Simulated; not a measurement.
Results of a calculation; reference values are marked as such.
Ra VIII, 81 electrons, occupied as [Xe] 4f14 5d10 6s(up 1, down 0) 6p2 (not the ground configuration).

Level of theory: scalar-relativistic Kohn-Sham, PBE, spin-polarised, spherical densities, finite nucleus; open shells are filled with parallel spins first (spin-orbit coupling, left out, can overturn this in heavy ions); Fermi nuclear charge, rms radius 5.7211 fm (a radial shooting solver on a logarithmic mesh with Libxc functionals).

Energy parts (Ry):
part                        energy
total                  -49902.7048
kinetic                 57631.1906
electron-nucleus      -124963.4021
Hartree                 18296.5049
exchange-correlation     -866.9981

Orbitals (lengths in bohr, moments of r in powers of bohr; <r^-3> diverges for s and p1/2; r(90%) holds 90 % of the orbital's charge):
| orbital | occ. | eigenvalue (Ry) | <r^2> | <r^-3> | r(90%) |
|---|---|---|---|---|---|
| 1s up | 1 | -7658.894 | 0.0002963 | - | 0.0269 |
| 1s down | 1 | -7658.882 | 0.0002963 | - | 0.0269 |
| 2s up | 1 | -1412.717 | 0.004453 | - | 0.0954 |
| 2s down | 1 | -1412.711 | 0.004453 | - | 0.0954 |
| 2p up | 3 | -1191.976 | 0.003896 | 39410 | 0.0922 |
| 2p down | 3 | -1191.969 | 0.003896 | 39410 | 0.0922 |
| 3s up | 1 | -355.0512 | 0.02853 | - | 0.232 |
| 3s down | 1 | -355.0443 | 0.02853 | - | 0.232 |
| 3p up | 3 | -292.9997 | 0.03012 | 9394 | 0.241 |
| 3p down | 3 | -292.9923 | 0.03012 | 9394 | 0.241 |
| 3d up | 5 | -235.2866 | 0.02502 | 1084 | 0.226 |
| 3d down | 5 | -235.2797 | 0.02501 | 1084 | 0.226 |
| 4s up | 1 | -91.70224 | 0.1334 | - | 0.492 |
| 4s down | 1 | -91.69103 | 0.1334 | - | 0.492 |
| 4p up | 3 | -71.38436 | 0.1543 | 2408 | 0.533 |
| 4p down | 3 | -71.37224 | 0.1542 | 2408 | 0.533 |
| 4d up | 5 | -49.63215 | 0.1699 | 250.6 | 0.569 |
| 4d down | 5 | -49.61854 | 0.1698 | 250.7 | 0.569 |
| 4f up | 7 | -26.12385 | 0.1768 | 54.39 | 0.605 |
| 4f down | 7 | -26.10933 | 0.1767 | 54.42 | 0.605 |
| 5s up | 1 | -23.82239 | 0.5963 | - | 1.03 |
| 5s down | 1 | -23.79144 | 0.5955 | - | 1.03 |
| 5p up | 3 | -17.73222 | 0.7590 | 530.7 | 1.17 |
| 5p down | 3 | -17.69514 | 0.7552 | 532.2 | 1.17 |
| 5d up | 5 | -11.02840 | 1.090 | 43.51 | 1.43 |
| 5d down | 5 | -10.95756 | 1.072 | 44.19 | 1.41 |
| 6s up | 1 | -8.09679 | 2.656 | - | 2.16 |
| 6s down | 0 | -7.85853 | 2.634 | - | 2.16 |
| 6p up | 2 | -6.42519 | 3.530 | 114.2 | 2.50 |
| 6p down | 0 | -6.17142 | 3.531 | 114.4 | 2.50 |

The highest occupied level is 6p up at -87.419 eV. The configuration is held as typed, so some empty levels lie below it. The electron density at the nucleus is 4.847e+06 e/bohr^3 (large components only). The density falls to 0.001 e/bohr^3 at r = 3.11 bohr.

The run behind this took 0.32 s of wall time on one thread (processor not recorded).
